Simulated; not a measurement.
Nudged elastic band run: ClGeH$_{7}$OSi

The input (input.yaml):

```yaml
crystal:
  periodic: [false, false, false]
  atoms:
    - { symbol: Ge, position_ang: [-0.296749, -0.330608, -0.422315] }
    - { symbol: H, position_ang: [-0.725629, -0.716926, 1.001042] }
    - { symbol: Cl, position_ang: [1.829307, -0.805521, -0.640981] }
    - { symbol: H, position_ang: [-0.49897, 1.156377, -0.731635] }
    - { symbol: H, position_ang: [-1.025582, -1.212956, -1.453474] }
    - { symbol: O, position_ang: [1.052932, 1.589719, 1.846195] }
    - { symbol: Si, position_ang: [2.716414, 1.819462, 1.894426] }
    - { symbol: H, position_ang: [3.446496, 0.586029, 2.303823] }
    - { symbol: H, position_ang: [3.124233, 2.240324, 0.533012] }
    - { symbol: H, position_ang: [3.055365, 2.89645, 2.874098] }
    - { symbol: H, position_ang: [0.618783, 1.417749, 2.690509] }
basis:
  gaussian: { orbitals: def2-SVP }
hamiltonian:
  xc: b3lyp
neb:
  order_check: false
  images: 7
  f_tol: 0.03
  max_iterations: 60
  initial_path: linear
  final_atoms:
    - { symbol: Ge, position_ang: [0.58781181, 0.02490799, -0.51215644] }
    - { symbol: H, position_ang: [-1.40787396, 1.17294728, 3.11221356] }
    - { symbol: Cl, position_ang: [2.22366223, -0.10571545, -1.94745591] }
    - { symbol: H, position_ang: [-0.53262959, 0.87779933, -1.12084087] }
    - { symbol: H, position_ang: [0.19264363, -1.405686, -0.11983148] }
    - { symbol: O, position_ang: [1.18891094, 0.86176856, 0.92824865] }
    - { symbol: Si, position_ang: [2.64086072, 1.39369962, 1.56611548] }
    - { symbol: H, position_ang: [3.60968462, 0.2674448, 1.70015162] }
    - { symbol: H, position_ang: [3.24361601, 2.45460172, 0.70986828] }
    - { symbol: H, position_ang: [2.3408153, 1.95248442, 2.91199413] }
    - { symbol: H, position_ang: [-0.79090172, 1.14584673, 2.66639298] }
```

Command:

```bash
$ dft run input.yaml --threads 4 --pin off --max-ram 5120MiB --backend cpu --events-out ev --progress --plain --runs-dir out
```

Output, in part (warnings, iteration lines, the closing report on the highest movable image, with atoms numbered from 0):

```
NEB end point (image 0): max|allowed force component| = 1.930e-2 eV/Å (the criterion of neb.relax_end_points is 1.000e-2)
NEB end point (image 8): max|allowed force component| = 1.706e-2 eV/Å (the criterion of neb.relax_end_points is 1.000e-2)
NEB iter   1: max|band force component| = 4.941e0 eV/Å  barrier→ = 6.5639 eV  barrier← = 6.7257 eV  Δτ_max = 0.2000 Å  (239 SCF iters)
NEB iter   2: max|band force component| = 5.445e0 eV/Å  barrier→ = 4.7097 eV  barrier← = 4.8714 eV  Δτ_max = 0.1007 Å  (210 SCF iters)
NEB iter   3: max|band force component| = 3.341e0 eV/Å  barrier→ = 4.0905 eV  barrier← = 4.2522 eV  Δτ_max = 0.1727 Å  (197 SCF iters)
NEB iter   4: max|band force component| = 2.573e0 eV/Å  barrier→ = 3.6974 eV  barrier← = 3.8591 eV  Δτ_max = 0.1628 Å  (197 SCF iters)
NEB iter   5: max|band force component| = 1.971e0 eV/Å  barrier→ = 2.6896 eV  barrier← = 2.8513 eV  Δτ_max = 0.2000 Å  (187 SCF iters)
NEB iter   6: max|band force component| = 2.387e0 eV/Å  barrier→ = 2.0314 eV  barrier← = 2.1931 eV  Δτ_max = 0.0998 Å  (182 SCF iters)
NEB iter   7: max|band force component| = 1.007e0 eV/Å  barrier→ = 1.6152 eV  barrier← = 1.7769 eV  Δτ_max = 0.2000 Å  (185 SCF iters)
NEB iter   8: max|band force component| = 2.037e0 eV/Å  barrier→ = 1.4874 eV  barrier← = 1.6491 eV  Δτ_max = 0.0999 Å  (181 SCF iters)
NEB iter   9: max|band force component| = 6.036e-1 eV/Å  barrier→ = 1.4553 eV  barrier← = 1.6171 eV  Δτ_max = 0.0699 Å  (176 SCF iters)
NEB iter  10: max|band force component| = 1.402e0 eV/Å  barrier→ = 1.4110 eV  barrier← = 1.5727 eV  CI = image 4  Δτ_max = 0.2000 Å  (173 SCF iters)
NEB iter  11: max|band force component| = 9.009e-1 eV/Å  barrier→ = 1.7974 eV  barrier← = 1.9591 eV  CI = image 4  Δτ_max = 0.1987 Å  (177 SCF iters)
NEB iter  12: max|band force component| = 1.042e0 eV/Å  barrier→ = 1.7910 eV  barrier← = 1.9527 eV  CI = image 4  Δτ_max = 0.0995 Å  (183 SCF iters)
NEB iter  13: max|band force component| = 7.854e-1 eV/Å  barrier→ = 1.8056 eV  barrier← = 1.9673 eV  CI = image 4  Δτ_max = 0.0965 Å  (174 SCF iters)
NEB iter  14: max|band force component| = 6.190e-1 eV/Å  barrier→ = 1.7857 eV  barrier← = 1.9474 eV  CI = image 4  Δτ_max = 0.0868 Å  (172 SCF iters)
NEB iter  15: max|band force component| = 6.787e-1 eV/Å  barrier→ = 1.7467 eV  barrier← = 1.9084 eV  CI = image 4  Δτ_max = 0.0425 Å  (169 SCF iters)
NEB iter  16: max|band force component| = 6.300e-1 eV/Å  barrier→ = 1.7358 eV  barrier← = 1.8975 eV  CI = image 4  Δτ_max = 0.0426 Å  (167 SCF iters)
NEB iter  17: max|band force component| = 5.525e-1 eV/Å  barrier→ = 1.7271 eV  barrier← = 1.8889 eV  CI = image 4  Δτ_max = 0.0855 Å  (171 SCF iters)
NEB iter  18: max|band force component| = 4.204e-1 eV/Å  barrier→ = 1.7087 eV  barrier← = 1.8704 eV  CI = image 4  Δτ_max = 0.1572 Å  (164 SCF iters)
NEB iter  19: max|band force component| = 1.923e-1 eV/Å  barrier→ = 1.6892 eV  barrier← = 1.8509 eV  CI = image 4  Δτ_max = 0.0939 Å  (172 SCF iters)
NEB iter  20: max|band force component| = 1.952e-1 eV/Å  barrier→ = 1.6868 eV  barrier← = 1.8485 eV  CI = image 4  Δτ_max = 0.0471 Å  (166 SCF iters)
NEB iter  21: max|band force component| = 1.168e-1 eV/Å  barrier→ = 1.6858 eV  barrier← = 1.8476 eV  CI = image 4  Δτ_max = 0.0471 Å  (167 SCF iters)
NEB iter  22: max|band force component| = 9.338e-2 eV/Å  barrier→ = 1.6847 eV  barrier← = 1.8464 eV  CI = image 4  Δτ_max = 0.0471 Å  (168 SCF iters)
NEB iter  23: max|band force component| = 6.175e-2 eV/Å  barrier→ = 1.6839 eV  barrier← = 1.8456 eV  CI = image 4  Δτ_max = 0.0333 Å  (171 SCF iters)
NEB iter  24: max|band force component| = 5.100e-2 eV/Å  barrier→ = 1.6827 eV  barrier← = 1.8444 eV  CI = image 4  Δτ_max = 0.0358 Å  (172 SCF iters)
NEB iter  25: max|band force component| = 5.384e-2 eV/Å  barrier→ = 1.6816 eV  barrier← = 1.8434 eV  CI = image 4  Δτ_max = 0.0179 Å  (165 SCF iters)
NEB iter  26: max|band force component| = 4.454e-2 eV/Å  barrier→ = 1.6812 eV  barrier← = 1.8430 eV  CI = image 4  Δτ_max = 0.0179 Å  (165 SCF iters)
NEB iter  27: max|band force component| = 3.175e-2 eV/Å  barrier→ = 1.6810 eV  barrier← = 1.8427 eV  CI = image 4  Δτ_max = 0.0179 Å  (163 SCF iters)
NEB iter  28: max|band force component| = 3.239e-2 eV/Å  barrier→ = 1.6809 eV  barrier← = 1.8426 eV  CI = image 4  Δτ_max = 0.0089 Å  (168 SCF iters)
NEB iter  29: max|band force component| = 2.221e-2 eV/Å  barrier→ = 1.6807 eV  barrier← = 1.8424 eV  CI = image 4  Δτ_max = 0.0000 Å  (329 SCF iters)
Total energy: -79066.69247223 eV, -2905.6473550253 hartree
Atom 0 at     0.034888     0.206357    -0.039317 Å, force    -0.007172     0.001415     0.004773 eV/Å
Atom 1 at    -0.968008     0.701377     1.441481 Å, force    -0.003073     0.003446    -0.004901 eV/Å
Atom 2 at     1.914326    -0.042749    -1.268495 Å, force     0.008405    -0.001459    -0.006050 eV/Å
Atom 3 at    -0.760949     1.152586    -0.944820 Å, force    -0.001351    -0.000930     0.001971 eV/Å
Atom 4 at    -0.348777    -1.264534     0.159895 Å, force    -0.000062     0.002410    -0.000129 eV/Å
Atom 5 at     1.104993     1.048555     1.374556 Å, force    -0.007729    -0.010368     0.012608 eV/Å
Atom 6 at     2.747709     1.374134     1.744409 Å, force    -0.001484     0.000977    -0.003409 eV/Å
Atom 7 at     3.521087     0.108202     1.767636 Å, force    -0.001178     0.002217    -0.000019 eV/Å
Atom 8 at     3.302357     2.336104     0.761652 Å, force    -0.000080     0.000997    -0.000327 eV/Å
Atom 9 at     2.712033     1.981706     3.102030 Å, force    -0.000029     0.000796     0.000217 eV/Å
Atom 10 at     0.036941     1.038362     1.795673 Å, force     0.013753     0.000500    -0.004734 eV/Å
Dipole moment:    -0.079032     0.133957     0.362440 e Å
```

It converged. Neighbouring images differ by up to 1.5 eV, so the band resolves the path poorly. Another band between the same ends (7 images) ends at a top of the same energy, where a vibrational analysis finds 1 clearly imaginary mode. The orbitals stay closed-shell, which can raise the energy where a bond breaks towards radicals; this wasn't checked here.

Final band (atoms are numbered from 1 in the order of the input):

```tsv
image	path coordinate (Å)	energy (kJ/mol)	Ge1–H2 (Å)	O6–H11 (Å)	Ge1–O6 (Å)
0	0.00	0.0	1.54	0.96	3.26
1	1.07	1.7	1.54	0.96	3.34
2	2.15	13.0	1.53	0.96	3.21
3	3.22	73.3	1.57	0.96	2.53
4	4.29	162.2	1.86	1.15	1.96
5	5.15	20.7	2.49	1.85	1.79
6	6.02	-13.1	3.25	2.43	1.77
7	6.88	-15.3	3.92	2.66	1.77
8	7.74	-15.6	4.29	2.65	1.77
```

Time of the run: 7.2 min on 4 threads of Arm Neoverse V1, with other jobs on the host, peak memory 0.31 GiB.
